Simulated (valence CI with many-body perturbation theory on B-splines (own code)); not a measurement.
E1 line list for Ra⁷⁺

Method: relativistic CI+MBPT: three valence electrons over a frozen Dirac-Fock core [Xe] 4f14 5d10, radial functions for each j: 11 s, 11 p, 10 d, 8 f, 5 g, 2 h, with the one-electron correlation potential Σ1, the two-electron term Σ2, the three-electron term Σ3, Breit, model QED; selected CI, second order for the rest, scaled by the run's own slope (own B-spline code, finite nucleus).

No measured spectrum was set against this ion. As an estimate, levels hold to about 250 cm⁻¹ or 0.2 % of their energy and the worst to 1 %, as in measured heavy ions of charge 2 to 7; those with d or f electrons hold less well. The list stops below the first excitations out of the core.

Lines 51 to 100 of 116 in falling wavelength, among levels below 379500 cm⁻¹, chosen from the strongest by gf and those to the six lowest levels. Wavelengths and rates use the calculated energies, so an error of 600 cm⁻¹ moves a line at 89.94 nm by 0.54 % and its rate by three times that or more. Electric multipoles are in the length gauge, E1 and E2 with the static RPA response of the core. Weak lines are less certain than strong ones. Lines between different terms over intervals too small for the method are left out, as are lines whose strength nearly cancels. The highest levels of a list are the least certain.

Levels are named by their leading jj configuration (3d3/2^4 stands for four electrons in 3d with j = 3/2), which in mixed levels can hold well under half, so a name can repeat and another be missing. Letters in brackets count levels of one name in rising energy.

```tsv
λ vac (nm)	Upper	Lower	A (s⁻¹)	S (a.u.) with core polarisation	S without
89.94	(6s^2 7p1/2) J=1/2	(6s^2 6d3/2) J=3/2	3.28e+09	2.35e+00	2.33e+00
89.80	(5f5/2 6s 6p1/2) J=5/2 [a]	(5f5/2 6s^2) J=5/2	8.64e+07	1.85e-01	2.79e-01
89.72	(6s 6p1/2 6p3/2) J=3/2 [a]	(6s^2 6p3/2) J=3/2	6.61e+07	9.42e-02	1.47e-01
88.19	(5f7/2 6s 6p1/2) J=7/2 [a]	(5f7/2 6s^2) J=7/2	1.44e+05	3.90e-04	6.66e-04
85.79	(5f7/2 6s 6p1/2) J=7/2 [a]	(5f5/2 6s^2) J=5/2	1.04e+08	2.60e-01	3.98e-01
85.06	(6s 6p1/2 6d3/2) J=5/2	(6s^2 6d3/2) J=3/2	3.33e+08	6.07e-01	9.81e-01
84.54	(5f7/2 6s 6p1/2) J=7/2 [b]	(5f7/2 6s^2) J=7/2	2.22e+08	5.30e-01	7.88e-01
83.24	(6s 6p1/2 6d3/2) J=3/2	(6s 6p3/2^2) J=5/2	3.57e+05	4.07e-04	1.14e-03
82.42	(5f5/2 6s 6p1/2) J=5/2 [b]	(5f7/2 6s^2) J=7/2	2.60e+08	4.31e-01	6.08e-01
82.33	(5f7/2 6s 6p1/2) J=7/2 [b]	(5f5/2 6s^2) J=5/2	2.67e+08	5.88e-01	8.87e-01
81.59	(5f7/2 6s 6p1/2) J=9/2	(5f7/2 6s^2) J=7/2	3.56e+08	9.55e-01	1.47e+00
80.99	(6s 6p1/2 6p3/2) J=5/2	(6s^2 6p3/2) J=3/2	4.20e+08	6.61e-01	1.05e+00
80.32	(5f5/2 6s 6p1/2) J=5/2 [b]	(5f5/2 6s^2) J=5/2	3.71e+08	5.70e-01	8.40e-01
79.73	(5f5/2 6s 6p1/2) J=3/2	(5f5/2 6s^2) J=5/2	6.10e+08	6.11e-01	8.68e-01
79.04	(6s 6p1/2 6d3/2) J=5/2	(6s 6p3/2^2) J=5/2	1.14e+07	1.67e-02	2.99e-02
78.91	(6p1/2^2 6p3/2) J=3/2	(6s 6p1/2 6p3/2) J=1/2	3.72e+08	3.61e-01	6.02e-01
77.75	(6s 6p1/2^2) J=1/2	(6s^2 6p1/2) J=1/2	9.19e+08	4.26e-01	6.48e-01
75.64	(5f5/2 6s 6p1/2) J=5/2 [c]	(5f7/2 6s^2) J=7/2	3.13e+08	4.01e-01	6.20e-01
75.50	(5f7/2 6s 6p1/2) J=7/2 [c]	(5f7/2 6s^2) J=7/2	6.48e+08	1.10e+00	1.65e+00
74.78	(6p1/2^2 6p3/2) J=3/2	(6s 6p1/2 6p3/2) J=3/2 [b]	5.66e+08	4.67e-01	7.42e-01
73.86	(5f5/2 6s 6p1/2) J=5/2 [c]	(5f5/2 6s^2) J=5/2	2.96e+08	3.54e-01	5.31e-01
73.73	(5f7/2 6s 6p1/2) J=7/2 [c]	(5f5/2 6s^2) J=5/2	2.26e+08	3.57e-01	5.31e-01
71.71	(6s 6p1/2 6p3/2) J=3/2 [b]	(6s^2 6p3/2) J=3/2	6.62e+08	4.82e-01	7.10e-01
68.29	(6s 6p1/2 6p3/2) J=1/2	(6s^2 6p3/2) J=3/2	1.08e+09	3.39e-01	5.16e-01
66.80	(6p1/2^2 6p3/2) J=3/2	(6s 6p1/2 6p3/2) J=5/2	3.01e+09	1.77e+00	2.72e+00
64.78	(6s 6p1/2 6d3/2) J=3/2	(6s 6p1/2 6p3/2) J=1/2	2.93e+07	1.57e-02	1.94e-02
64.78	(6s^2 7p1/2) J=1/2	(6s 6p1/2 6p3/2) J=1/2	1.48e+06	3.96e-04	3.84e-04
61.97	(6s 6p1/2 6d3/2) J=3/2	(6s 6p1/2 6p3/2) J=3/2 [b]	6.96e+08	3.27e-01	4.41e-01
61.97	(6s^2 7p1/2) J=1/2	(6s 6p1/2 6p3/2) J=3/2 [b]	7.83e+08	1.84e-01	1.84e-01
61.84	(6p1/2^2 6p3/2) J=3/2	(6s 6p1/2 6p3/2) J=3/2 [a]	1.03e+09	4.79e-01	7.13e-01
59.61	(6s 6p1/2 6d3/2) J=5/2	(6s 6p1/2 6p3/2) J=3/2 [b]	1.04e+07	6.52e-03	8.01e-03
57.72	(5f5/2 6s 6p3/2) J=7/2	(5f7/2 6s^2) J=7/2	2.42e+08	1.83e-01	2.66e-01
57.63	(5f7/2 6s 6p3/2) J=9/2	(5f7/2 6s^2) J=7/2	2.00e+06	1.89e-03	2.79e-03
56.92	(5f5/2 6s 6p3/2) J=5/2	(5f7/2 6s^2) J=7/2	1.11e+06	6.06e-04	1.24e-03
56.82	(6s 6p1/2 6p3/2) J=3/2 [a]	(6s^2 6p1/2) J=1/2	3.58e+07	1.30e-02	1.94e-02
56.69	(5f5/2 6s 6p3/2) J=7/2	(5f5/2 6s^2) J=5/2	9.40e+06	6.76e-03	1.00e-02
56.39	(6s 6p1/2 6d3/2) J=3/2	(6s 6p1/2 6p3/2) J=5/2	5.86e+08	2.07e-01	2.94e-01
55.91	(5f5/2 6s 6p3/2) J=5/2	(5f5/2 6s^2) J=5/2	3.69e+08	1.91e-01	2.76e-01
55.35	(6s 6p3/2^2) J=5/2	(6s^2 6p3/2) J=3/2	2.78e+07	1.40e-02	3.68e-03
54.93	(5f5/2 6s 6p3/2) J=3/2	(5f5/2 6s^2) J=5/2	9.02e+07	2.95e-02	4.15e-02
54.43	(6s 6p1/2 6d3/2) J=5/2	(6s 6p1/2 6p3/2) J=5/2	7.17e+08	3.42e-01	4.14e-01
52.81	(6s 6p1/2 6d3/2) J=3/2	(6s 6p1/2 6p3/2) J=3/2 [a]	1.83e+08	5.33e-02	6.04e-02
52.81	(6s^2 7p1/2) J=1/2	(6s 6p1/2 6p3/2) J=3/2 [a]	4.43e+07	6.43e-03	5.85e-03
52.74	(6s^2 6d3/2) J=3/2	(6s^2 6p3/2) J=3/2	2.55e+07	7.38e-03	2.07e-03
51.09	(6s 6p1/2 6d3/2) J=5/2	(6s 6p1/2 6p3/2) J=3/2 [a]	2.34e+08	9.25e-02	1.16e-01
49.03	(6s 6p1/2 6p3/2) J=3/2 [b]	(6s^2 6p1/2) J=1/2	6.38e+09	1.48e+00	2.19e+00
48.80	(6s^2 6d5/2) J=5/2	(6s^2 6p3/2) J=3/2	2.35e+10	8.08e+00	1.07e+01
47.83	(6p1/2^2 6p3/2) J=3/2	(6s 6p1/2^2) J=1/2	4.06e+09	8.76e-01	1.28e+00
47.40	(6s 6p1/2 6p3/2) J=1/2	(6s^2 6p1/2) J=1/2	1.94e+10	2.04e+00	2.96e+00
46.87	(6s 6p3/2^2) J=1/2	(6s^2 6p3/2) J=3/2	9.95e+09	1.01e+00	1.54e+00
```

Timing: the calculation behind this took 1.9 min of wall time on one thread of Intel Xeon at 2.3 GHz. The host was shared, so the time is rough.
